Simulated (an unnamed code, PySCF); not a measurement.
Gas-phase reaction (SMILES): C[SiH](N[SiH3])N[SiH3] + 2 N (NH3) + 2 [SiH4] (SiH4) -> C[SiH3] + 4 N[SiH3]; bond separation energy.

Structures are relaxed separately at B3LYP-D3(BJ)/def2-TZVP in the unnamed code, one conformer each, not searched for the lowest. Valence correlation only, unless marked. Spin-orbit coupling is left out. No relativistic terms. Basis-set limits of correlation are two-point, X^-3; Hartree-Fock from the larger set. The bracket is a focal-point correction in the basis named. Thermal terms are rigid-rotor harmonic-oscillator values from B3LYP-D3(BJ) frequencies (unnamed code or PySCF) at 298.15 K and 1 atm. 1 Eh = 627.5095 kcal/mol.

```tsv
species	E, RI-MP2/CBS(cc-pV(T+d)Z,cc-pV(Q+d)Z)+[CCSD(T)-MP2]/cc-pV(T+d)Z (unnamed code) (Eh)	E, PBE/def2-TZVPD (unnamed code) (Eh)	H - E (Eh)
C[SiH](N[SiH3])N[SiH3]	-1022.02646	-1022.84311	0.14171
C[SiH3]	-330.73641	-331.00719	0.06602
N (NH3)	-56.50668	-56.51037	0.03799
N[SiH3]	-346.80066	-347.07034	0.05540
[SiH4] (SiH4)	-291.46100	-291.72111	0.03520
```

### Question
Work out ΔE and ΔH at 298.15 K at the first level, then ΔH at the second.

### Answer

1. ΔE = [(-330.73641) + 4×(-346.80066)] - [(-1022.02646) + 2×(-56.50668) + 2×(-291.46100)] = 0.02277 Eh = 14.3 kcal/mol at RI-MP2/CBS(cc-pV(T+d)Z,cc-pV(Q+d)Z)+[CCSD(T)-MP2]/cc-pV(T+d)Z.
2. The terms H - E add up to -0.00047 Eh, so ΔH = (0.02277 + (-0.00047))×627.5095 = 14.0 kcal/mol.
3. At PBE/def2-TZVPD the same steps give ΔE = 11.0 and ΔH = 10.7 kcal/mol, a shift of -3.3 from the first level.
4. These values are not checked against measurement here, since the tables used lack a sound gas-phase enthalpy of formation for at least one species.
